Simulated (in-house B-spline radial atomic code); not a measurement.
Atomic self-consistent-field run: No⁴⁺ (with a hole in an inner shell). Computed with a radial B-spline atomic code at the basis-set limit: Dirac-Hartree-Fock, average of the jj configuration, Fermi nucleus of rms radius 5.89892 fm.

In the input, a minus or plus after the letter marks the j = l - 1/2 or j = l + 1/2 subshell.

Command:
```bash
python run_scf.py task.json out
```
Settings (nuclear radius in fm, mass in u):
```
Z                102
configuration    1s2 2s2 2p6 3s2 3p6 3d10 4s2 4p6 4d-3 4d+6 4f14 5s2 5p6 5d10 5f13 6s2 6p6
hamiltonian      dirac
method           hf
spin_polarised   False
nucleus          fermi
rms_radius       5.89892
atomic_mass      259.101
speed_of_light   137.035999084
```

Output (hartree, bohr):
```
 radial grid: 73 intervals, B-splines of order 8, outer radius 40.8511 bohr

 iter        energy (Eh)    residual
    1      -36671.557222    2.65e+00
    2      -36684.938560    6.59e-01
    3      -36695.063921    1.75e-01
    4      -36695.490562    5.56e-02
    5      -36695.537098    1.82e-02
    6      -36695.540662    3.48e-03
    7      -36695.540828    1.71e-03
    8      -36695.540902    3.48e-04
    9      -36695.540905    7.56e-06
   10      -36695.540905    1.63e-06
   11      -36695.540905    5.76e-08

 total energy                    -36695.54090
 kinetic                           47899.3991
 electron-nucleus                 -97300.3750
 electron-electron                 12705.4349

 first-order corrections (not in the total)
   Gaunt                            61.5540
   retardation                      -6.3918
   frequency dependence             -1.6587
   self-energy                      54.0170
   Uehling                         -16.0289
   Wichmann-Kroll                    0.9476
   recoil                            0.0415

 orbital      occ     eigenvalue          <r>       <r^2>       <1/r>       r_max    small
 1s1/2      2.000     -5530.0772    0.0116198 0.000192865     149.405    0.006638  1.63e-01
 2s1/2      2.000     -1086.1748    0.0478236   0.0027871     38.7739     0.04112  3.92e-02
 2p1/2      2.000     -1050.6963    0.0381009  0.00187109     38.8121     0.02836  3.95e-02
 2p3/2      4.000      -812.1475    0.0497553  0.00302206     25.7027     0.03865  3.18e-02
 3s1/2      2.000      -288.5069       0.1252   0.0181206     13.9093      0.1168  1.37e-02
 3p1/2      2.000      -272.2101     0.116894   0.0160997     13.8277      0.1074  1.37e-02
 3p3/2      4.000      -215.2687     0.137618   0.0220687     10.3552      0.1275  1.14e-02
 3d3/2      4.000      -190.1881      0.11823   0.0164228     10.2283     0.09739  1.12e-02
 3d5/2      6.000      -179.5727     0.124012   0.0179356     9.62003      0.1025  1.07e-02
 4s1/2      2.000       -81.3385     0.269332   0.0820434      5.9623      0.2588  5.16e-03
 4p1/2      2.000       -73.5143      0.26607   0.0807387     5.85737      0.2539  5.07e-03
 4p3/2      4.000       -57.8767     0.303969    0.105022     4.70059      0.2908  4.25e-03
 4d3/2      3.000       -45.9241     0.298489    0.102822       4.511      0.2779  4.00e-03
 4d5/2      6.000       -43.1522     0.307903    0.108962     4.30675      0.2877  3.83e-03
 4f5/2      6.000       -27.2940     0.289464   0.0970637     4.06628       0.239  3.46e-03
 4f7/2      8.000       -26.6610     0.294587     0.10034     3.98379      0.2436  3.38e-03
 5s1/2      2.000       -21.0174     0.546281    0.333681     2.69877      0.5239  1.79e-03
 5p1/2      2.000       -17.7195     0.561646    0.354351     2.58723      0.5335  1.69e-03
 5p3/2      4.000       -13.5379     0.638975    0.458364     2.15278      0.6046  1.38e-03
 5d3/2      4.000        -8.6297     0.693682    0.547605     1.95108      0.6377  1.18e-03
 5d5/2      6.000        -8.0121     0.720675    0.589647     1.84722      0.6587  1.08e-03
 5f5/2      5.571        -2.4564     0.929388     1.02388     1.40878      0.7528  6.68e-04
 5f7/2      7.429        -2.3542     0.953652     1.07994     1.37123      0.7675  6.38e-04
 6s1/2      2.000        -4.5538      1.18854     1.57817     1.14094       1.091  4.53e-04
 6p1/2      2.000        -3.4259      1.28986     1.86592     1.04079       1.166  3.87e-04
 6p3/2      4.000        -2.6552      1.51726     2.57722    0.851269       1.361  2.76e-04
```

Cost of the run: 2 s on 1 thread of Arm Neoverse V1, with other jobs on the host.

For the Dirac Hamiltonian the kinetic term is c α·p + (β - 1)c².
